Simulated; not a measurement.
Polarisability of the bohrium ion Bh+, [Rn] 5f14 6d4 7s2, at imaginary frequency. Method: scalar-relativistic Kohn-Sham, LDA (Slater exchange, Perdew-Wang correlation), spin-polarised, spherical densities, finite nucleus; open shells are filled with parallel spins first (spin-orbit coupling, left out, can overturn this in heavy ions); Fermi nuclear charge, rms radius 5.97 fm (estimated from 0.836 A^(1/3) + 0.57 fm); computed with a radial shooting solver on a logarithmic mesh with Libxc functionals. Response by self-consistent Sternheimer equations with the Hartree and adiabatic LDA kernel, the relativistic mass of each level held fixed and spin-orbit coupling left out.

| w (hartree) | alpha1(iw) (bohr^3) |
|---|---|
| 0.00266 | 31.20 |
| 0.0143 | 31.16 |
| 0.0360 | 30.92 |
| 0.0697 | 30.17 |
| 0.118 | 28.47 |
| 0.186 | 25.41 |
| 0.280 | 21.07 |
| 0.413 | 16.14 |
| 0.605 | 11.51 |
| 0.892 | 7.702 |
| 1.35 | 4.832 |
| 2.12 | 2.791 |
| 3.59 | 1.416 |
| 6.94 | 0.5622 |
| 17.5 | 0.1287 |

Static values: alpha1 = 31.20 bohr^3 (4.624 angstrom^3; uncoupled 60.62). C6 = 337.1, triple-dipole C9 = 7221 atomic units. One-pole (London) frequency 4 C6 / (3 alpha1^2) = 0.462 hartree, against 0.517 for minus the highest occupied eigenvalue.

Time and hardware: the run behind this needed 3.4 s of wall time on one thread (processor not recorded).
